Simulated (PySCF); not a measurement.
**How methods differ on the excitation energy of Ra**

Ra [Rn] 7s2 (1S) → Ra [Rn] 7s1 7p1, s spin flipped, as a difference of total energies. Calculation: PySCF 2.14, in aug-cc-pwCVTZ-X2C (12s11p9d5f, 125 functions); scalar relativity by spin-free X2C-1e. Correlated levels: valence: [Rn] frozen. The calculations carry no spin-orbit coupling.

| method | excitation energy (eV) |
| --- | --- |
| UHF | 1.822 |
| MP2 (valence) | 2.001 |
| SCS-MP2 (valence) | 2.037 |

Problem. How much does correlation contribute at MP2 (valence)?

Solution. 2.001 − (1.822) = 0.179 eV, measured against UHF.

The upper determinant mixes two multiplicities, so it lies between the two terms.

The coupled-cluster amplitudes are large for the upper state (T1 above 0.03 or a double amplitude above 0.15), so a single reference is strained.
